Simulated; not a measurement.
Reaction (cleavage of the B–Ge bond): `[BH2][GeH2][C](C)=N` + `CNCN` → `BN(C)CN` + `C[C](=N)[GeH3]`

Gas-phase electronic energies from the program, PBE0-D4/def2-TZVP geometries. CBS: MP2 limit from def2 TZ/QZ plus the TZ coupled-cluster correction, frozen cores. DFT in def2-TZVPP. B3LYP here is the variant with VWN-RPA as its local correlation; programs differ in this. For Ge outer-core shells are correlated without core-valence functions, which leaves a few kJ/mol of doubt a bond. Scalar relativity is left out up to krypton. Each species was taken in one conformer, which may not be the lowest.

| level | ΔE (kJ/mol) |
| --- | --- |
| B3LYP | -167.9 |
| HF/def2-TZVPP | -157.8 |
| HF/def2-QZVPP | -158.5 |
| MP2/def2-QZVPP | -172.1 |

(1) What does CCSD(T)/CBS give? (An estimate is asked.)

Largest T1 diagnostic among the species: 0.014.

## Answers

(1) Computed: -165.6 kJ/mol. The listed levels differ from it by -2.3, 7.8, 7.1, -6.5 kJ/mol.

In def2-TZVPP, CCSD(T) changes the Hartree–Fock value by −10.8 kJ/mol (the triples alone add −3.0 kJ/mol) and MP2 changes it by −15.8 kJ/mol.

CCSD(T)/CBS has its own doubt, a few kJ/mol and more with outer-core shells, so smaller differences from it don't rank the levels.

Wall-clock times of runs on species here (11 to 14 atoms): PBE0-D4/def2-TZVPP single point (4 runs), 1.2 to 7.5 s each on 2 to 4 threads, plus one NVIDIA H100 GPU for one of the runs; PBE0-D4/def2-TZVP vibrational analysis, 2.9 min on 2 threads. They ran on various AMD EPYC and Arm Neoverse processors. The hosts and some GPUs were shared with other jobs. The program was a development build.
